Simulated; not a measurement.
Species: Rh+. Configuration: [Kr] 4d8.

Calculated with a radial shooting solver on a logarithmic mesh with Libxc functionals: Dirac Kohn-Sham, RPBE, spin-unpolarised, spherical densities, point nucleus; open shells fill j = l - 1/2 first.

Energy parts (hartree):
| part | energy |
|---|---|
| total | -4785.06690 |
| kinetic | 4988.74619 |
| electron-nucleus | -11572.24306 |
| Hartree | 1937.38965 |
| exchange-correlation | -138.95967 |

Orbitals (lengths in bohr, moments of r in powers of bohr; <r^-3> diverges for s and p1/2; r(90%) holds 90 % of the orbital's charge):
orbital  occ.  eigenvalue (hartree)  r(90%)      <r>  <r^-3>   <1/r>  small-component weight
1s1/2       2             -846.5323  0.0585  0.03262       -   47.06                2.71e-02
2s1/2       2             -122.9293   0.219   0.1415       -   10.79                5.62e-03
2p1/2       2             -113.8178   0.197   0.1203       -   10.77                5.63e-03
2p3/2       4             -108.5038   0.204   0.1252    3020   10.17                5.42e-03
3s1/2       2             -22.19576   0.576   0.3903       -   3.744                1.55e-03
3p1/2       2             -18.63191   0.578   0.3830       -   3.647                1.50e-03
3p3/2       4             -17.71766   0.593   0.3937   527.7   3.503                1.44e-03
3d3/2       4             -11.41644   0.585   0.3683   79.62   3.330                1.33e-03
3d5/2       6             -11.23615   0.590   0.3718   75.34   3.293                1.31e-03
4s1/2       2              -3.30734    1.43   0.9817       -   1.404                3.75e-04
4p1/2       2              -2.22890    1.57    1.062       -   1.281                3.21e-04
4p3/2       4              -2.08674    1.62    1.093   82.01   1.236                3.06e-04
4d3/2       4              -0.50356    2.47    1.532   6.724  0.8861                1.69e-04
4d5/2       4              -0.48884    2.52    1.555   6.271  0.8734                1.65e-04

The highest occupied level is 4d5/2 at -13.302 eV. The density falls to 0.001 e/bohr^3 at r = 3.75 bohr. For comparison, the ionisation energy in NIST's Atomic Spectra Database is 18.080 eV (semi-empirical). In exact Kohn-Sham theory the highest level is minus the ionisation energy, but local and semilocal functionals leave it too shallow, through self-interaction and a potential that decays too fast; potentials with the right tail come closer. Summed over all electrons, <r^2> = 36.87 bohr^2, which gives a Langevin (diamagnetic) susceptibility term of -29.2 x 10^-6 cm^3/mol.

Beside tabulated values, note that spin-unpolarised runs miss the spin-polarisation part of the exchange energy of open shells.

Cost: the calculation behind this took 0.1 s on one thread (processor not recorded).
